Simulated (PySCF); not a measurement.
Al(H)2(Cl)(MeCN) (C2H5AlClN), SMILES N#CC.[Cl][AlH2] (of its parts, which are bonded in the computed structure), neutral, multiplicity 1. Atoms are numbered in the order given.

```xyz
10

Al     1.0597    -1.0092    -0.0944
H      1.5668    -1.4586     1.3410
H      2.0883    -0.6672    -1.2540
Cl    -0.8026    -1.8861    -0.7361
C     -0.6250     3.2083     0.8517
C     -0.0617     1.9012     0.5670
N      0.3778     0.8608     0.3386
H     -1.7124     3.1843     0.6843
H     -0.1734     3.9616     0.1888
H     -0.4260     3.4804     1.8992
```

Geometry optimised at B3LYP-D3(BJ)/def2-SVP. The structure was generated by enumeration; whether it is a known compound was not checked.

These are ωB97X/def2-TZVP (PySCF) values and carry that method's errors.

Isolated molecule, no solvent.

Computed frontier levels, gap, dipole moment and polarisability:
The highest occupied level is -9.67 eV, the lowest empty level is 1.10 eV and the orbital gap comes out as 10.77 eV. The dipole moment is 9.18 D and the quadrupole, principal values (traceless, Buckingham form, about the centre of nuclear charge) is -11.64, -9.31, 20.96 D·Å. The mean static polarisability is 67.8 bohr³ (10.05 Å³) and the polarisability, principal values comes out as 55.8, 63.4, 84.2 bohr³.
